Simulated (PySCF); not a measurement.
Someone meant to run CASSCF(3,4)/cc-pVDZ in PySCF on nitrogen atom (N), quartet.

PySCF was given this input:
```python
from pyscf import gto, scf, mcscf
import numpy

mol = gto.M(
    atom='''
N     0.00000000    0.00000000    0.00000000
''',
    basis='cc-pvdz',
    spin=3,
    verbose=4,
)

mf = scf.ROHF(mol)
mf.kernel()
mc = mcscf.CASSCF(mf, 15, 3)
mc.fix_spin_(ss=3.75)
mc.kernel()
occ = numpy.linalg.eigvalsh(mc.fcisolver.make_rdm1(mc.ci, mc.ncas, mc.nelecas))[::-1]
ss = mc.fcisolver.spin_square(mc.ci, mc.ncas, mc.nelecas)[0]
print('natural occupations', occ.round(4), ' <S^2>', round(ss, 4))
```

It wrote (shortened):

```
nuclear repulsion = 0
number of shells = 5
number of NR pGTOs = 26
number of NR cGTOs = 14
basis = cc-pvdz
ecp = {}

******** <class 'pyscf.scf.rohf.ROHF'> ********
method = ROHF
initial guess = minao
damping factor = 0
level_shift factor = 0
DIIS = <class 'pyscf.scf.diis.CDIIS'>
diis_start_cycle = 1
diis_space = 8
diis_damp = 0
SCF conv_tol = 1e-09
SCF conv_tol_grad = None
SCF max_cycles = 50
direct_scf = True
direct_scf_tol = 1e-13
num. doubly occ = 2  num. singly occ = 3
Set gradient conv threshold to 3.16228e-05
init E= -53.7812620947964
  HOMO = -0.160421043854025  LUMO = 0.988904214539835  gap/eV = 31.27473
cycle= 1 E= -54.349030388209  delta_E= -0.568  |g|= 0.253  |ddm|= 0.847
  HOMO = -0.274505674766179  LUMO = 0.915449589670856  gap/eV = 32.38033
cycle= 2 E= -54.3857816285849  delta_E= -0.0368  |g|= 0.0927  |ddm|= 0.336
  HOMO = -0.179584045186374  LUMO = 0.95938479405089  gap/eV = 30.99292
cycle= 3 E= -54.3883445860108  delta_E= -0.00256  |g|= 0.0146  |ddm|= 0.0707
  HOMO = -0.174130964890757  LUMO = 0.961441445671958  gap/eV = 30.90050
cycle= 4 E= -54.3884140350996  delta_E= -6.94e-05  |g|= 0.000635  |ddm|= 0.0167
  HOMO = -0.173898339316787  LUMO = 0.960916615586701  gap/eV = 30.87989
cycle= 5 E= -54.3884142362837  delta_E= -2.01e-07  |g|= 3.21e-05  |ddm|= 0.000672
  HOMO = -0.173911958618538  LUMO = 0.960939562195905  gap/eV = 30.88088
cycle= 6 E= -54.3884142370083  delta_E= -7.25e-10  |g|= 1.69e-06  |ddm|= 4.25e-05
  HOMO = -0.173910598958532  LUMO = 0.960938647925723  gap/eV = 30.88082
Extra cycle  E= -54.3884142370101  delta_E= -1.83e-12  |g|= 7.37e-07  |ddm|= 2.44e-06
converged SCF energy = -54.3884142370101
Traceback (most recent call last):
  File "input.py", line 17, in <module>
  File "site-packages/pyscf/mcscf/mc1step.py", line 870, in kernel
  File "site-packages/pyscf/mcscf/casci.py", line 878, in check_sanity
AssertionError
```

Task: Find the mistake and give the fix.

Result: The active space reaches past the basis. The run stops with an error: `AssertionError`. Mend: 4 orbitals.
```diff
 mf.kernel()
-mc = mcscf.CASSCF(mf, 15, 3)
+mc = mcscf.CASSCF(mf, 4, 3)
 mc.fix_spin_(ss=3.75)
```
The mended run converges to -54.38841 Eh.
